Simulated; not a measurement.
Ionisation ladder of carbon, from C I to C VI. Each ion is in the ground configuration listed by NIST, and IE = E(next ion) - E(this ion), with E = 0 for the bare nucleus. Calculated with a radial shooting solver on a logarithmic mesh with Libxc functionals: non-relativistic Kohn-Sham, PBE, spin-polarised, spherical densities, point nucleus; open shells are filled with parallel spins first.

species,configuration,E (hartree),"IE, Delta-SCF (eV)",-e(HOMO) (eV),HOMO,"IE, NIST (eV)",kind,error (eV)
C I,[He] 2s2 2p2,-37.79369,11.675,6.099,2p up,11.260,exp.,+0.415
C II,[He] 2s2 2p1,-37.36462,24.586,17.730,2p up,24.383,exp.,+0.203
C III,[He] 2s2,-36.46109,47.106,40.361,2s,47.888,exp.,-0.782
C IV,[He] 2s1,-34.72999,64.921,57.688,2s up,64.494,exp.,+0.427
C V,[He],-32.34419,391.21,357.58,1s,392.09,theory,-0.9
C VI,1s1,-17.96762,488.92,451.84,1s up,489.99,theory,-1.1

Reference values: NIST Atomic Spectra Database (exp. = measured, semi-emp. = semi-empirical, theory = theoretical value adopted there). The ionisation energy per charge of the ion left behind rises most, in proportion, at C V ([He]), from 16.230 to 78.241 eV. Against the entries that are not theoretical the mean signed error is +0.9 % and the largest +3.7 %. Open shells are spherical and high-spin; term and fine-structure splittings are not resolved.

Run times: 6 timed runs behind this took 0.03 to 0.08 s of wall time each (median 0.06 s), on one thread (processor not recorded).
